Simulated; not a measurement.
Reactions of `C=C([SeH])B[SiH3]`.

Program: an electronic-structure code. Geometries: PBE0-D4/def2-TZVP. ΔE: electronic, gas phase. CBS: MP2 limit from def2 TZ/QZ plus the TZ coupled-cluster correction, frozen cores. This one scheme is used for every species, atoms too. Open shells (•) are unrestricted, without spin–orbit coupling. Spin–orbit coupling would lower the free atoms: a little for B, C, Si; clearly for Se. Elements past krypton have def2 core potentials. For Ge, Se, Sn outer-core shells are correlated without core-valence functions, so the limit isn't a true one: a few kJ/mol of doubt a bond, and 10 to 20 or more in all where bonds break to atoms. Scalar relativity is left out up to krypton. Each species was taken in one conformer, which may not be the lowest.

(1) Order these by ΔE at CCSD(T)/CBS, lowest first. (Estimate.)
A. `C=C([SeH])B[SiH3]` → B• + 2 C• + 7 H• + Se• + Si•
B. `C=C([SeH])B[SiH3]` + `B[O][GeH3]` → `BOB[SiH3]` + `C=[C]([GeH3])[SeH]`
C. `C=C([SeH])B[SiH3]` + `[CH3][GeH]([F])[Cl]` → `[CH3][GeH]([Cl])[SeH]` + `C=C(F)B[SiH3]`
D. `C=C([SeH])B[SiH3]` + H₂O → `C=C(O)B[SiH3]` + H₂Se
E. `C=C([SeH])B[SiH3]` → `CC1[Se]B1[SiH3]`
F. `C=C([SeH])B[SiH3]` + `[OH][SnH2][SH]` → `[SH][SnH2][SeH]` + `C=C(O)B[SiH3]`

Largest T1 diagnostic: 0.015, for `CC1[Se]B1[SiH3]`.

## Answers

(1) E (-1.33 eV), B (-0.47 eV), F (-0.37 eV), D (+0.25 eV), C (+0.40 eV), A (+42.79 eV).

Wall times of runs on species here (3 to 12 atoms): PBE0-D4/def2-TZVP relaxation (13 runs), 0.8 s to 4.3 min each; PBE0-D4/def2-TZVP vibrational analysis (10 runs), 0.8 s to 4.6 min each. They ran on 2 to 4 threads of various AMD EPYC and Arm Neoverse processors (where recorded). Some hosts were shared with other jobs. The program was a development build.
